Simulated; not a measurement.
Reactions of C2H8O2Si2, SMILES `C=C[SiH2][SiH](O)O`.

Gas-phase electronic energies from the program, PBE0-D4/def2-TZVP geometries. CCSD(T)/CBS adds triple-zeta CCSD(T) − MP2 to the extrapolated MP2 energy (def2 sets, frozen cores). This one scheme is used for every species. Functionals use def2-TZVPP. For Ge outer-core shells are correlated without core-valence functions, which leaves a few kJ/mol of doubt a bond. Scalar relativity is left out up to krypton. One conformer a species, not always the lowest.

```json
{"reaction": "`C=C[SiH2][SiH](O)O` → `C=C[SiH](O)O` + `[SiH2]`", "HF/CBS(def2) (kJ/mol)": "183", "MP2/CBS(def2) (kJ/mol)": "228", "PBE0-D4 (kJ/mol)": "234", "CCSD(T)/CBS(def2) (kJ/mol)": "213"}
{"reaction": "`C=C[SiH2][SiH](O)O` → `O[SiH2]/C=C\\[SiH2]O`", "HF/CBS(def2) (kJ/mol)": "0", "MP2/CBS(def2) (kJ/mol)": "-5", "PBE0-D4 (kJ/mol)": "8", "CCSD(T)/CBS(def2) (kJ/mol)": "1"}
{"reaction": "`C=C[SiH2][SiH](O)O` + `[SiH3]S` → `O[SiH](O)S[SiH3]` + `C=C[SiH3]`", "HF/CBS(def2) (kJ/mol)": "-96", "MP2/CBS(def2) (kJ/mol)": "-99", "PBE0-D4 (kJ/mol)": "-81", "CCSD(T)/CBS(def2) (kJ/mol)": "-88"}
{"reaction": "`C=C[SiH2][SiH](O)O` + `S[SiH](Cl)Cl` → `C=C[SiH2]S[SiH](Cl)Cl` + `O[SiH2]O`", "HF/CBS(def2) (kJ/mol)": "-86", "MP2/CBS(def2) (kJ/mol)": "-102", "PBE0-D4 (kJ/mol)": "-79", "CCSD(T)/CBS(def2) (kJ/mol)": "-87"}
{"reaction": "`C=C[SiH2][SiH](O)O` + H₂S → `O[SiH](O)S` + `C=C[SiH3]`", "HF/CBS(def2) (kJ/mol)": "-92", "MP2/CBS(def2) (kJ/mol)": "-86", "PBE0-D4 (kJ/mol)": "-71", "CCSD(T)/CBS(def2) (kJ/mol)": "-78"}
{"reaction": "`C=C[SiH2][SiH](O)O` + `O[SiH3]` → `C=C[SiH2]O[SiH3]` + `O[SiH2]O`", "HF/CBS(def2) (kJ/mol)": "-159", "MP2/CBS(def2) (kJ/mol)": "-132", "PBE0-D4 (kJ/mol)": "-106", "CCSD(T)/CBS(def2) (kJ/mol)": "-125"}
{"reaction": "`C=C[SiH2][SiH](O)O` + `[NH2][GeH3]` → `C=C[NH][GeH3]` + `O[SiH](O)[SiH3]`", "HF/CBS(def2) (kJ/mol)": "26", "MP2/CBS(def2) (kJ/mol)": "36", "PBE0-D4 (kJ/mol)": "26", "CCSD(T)/CBS(def2) (kJ/mol)": "36"}
{"reaction": "`C=C[SiH2][SiH](O)O` + `N[Si](O)([SiH3])[SiH3]` → `O[SiH](O)[SiH2][SiH3]` + `C=C[Si](N)(O)[SiH3]`", "HF/CBS(def2) (kJ/mol)": "-32", "MP2/CBS(def2) (kJ/mol)": "-30", "PBE0-D4 (kJ/mol)": "-27", "CCSD(T)/CBS(def2) (kJ/mol)": "-29"}
{"reaction": "`C=C[SiH2][SiH](O)O` + H₂ → `C=C[SiH2][SiH2]O` + H₂O", "HF/CBS(def2) (kJ/mol)": "77", "MP2/CBS(def2) (kJ/mol)": "92", "PBE0-D4 (kJ/mol)": "83", "CCSD(T)/CBS(def2) (kJ/mol)": "87"}
{"reaction": "`C=C[SiH2][SiH](O)O` + `O[SiH2]F` → `O[SiH](O)O[SiH2]F` + `C=C[SiH3]`", "HF/CBS(def2) (kJ/mol)": "-187", "MP2/CBS(def2) (kJ/mol)": "-155", "PBE0-D4 (kJ/mol)": "-132", "CCSD(T)/CBS(def2) (kJ/mol)": "-150"}
```

Largest T1 diagnostic: 0.014, for `[SiH2]`.

Wall-clock times of runs on species here (2 to 15 atoms): PBE0-D4/def2-TZVPP single point (25 runs), 0.05 to 51 s each on 2 to 4 threads, plus one NVIDIA H100 GPU for 5 of the runs; CCSD(T)/def2-TZVPP single point (25 runs), 0.1 s to 16 min each on 2 to 4 threads, plus one NVIDIA H100 GPU for 6 of the runs; PBE0-D4/def2-TZVP relaxation (25 runs), 0.15 s to 1.7 min each on 2 to 4 threads, plus one NVIDIA H100 GPU for 6 of the runs; PBE0-D4/def2-TZVP vibrational analysis (18 runs), 0.15 s to 3.6 min each on 2 to 4 threads, plus one NVIDIA H100 GPU for one of the runs. They ran on various AMD EPYC, Arm Neoverse and Intel Xeon processors (where recorded). Some hosts and some GPUs were shared, so the times are rough. The program was a development build.
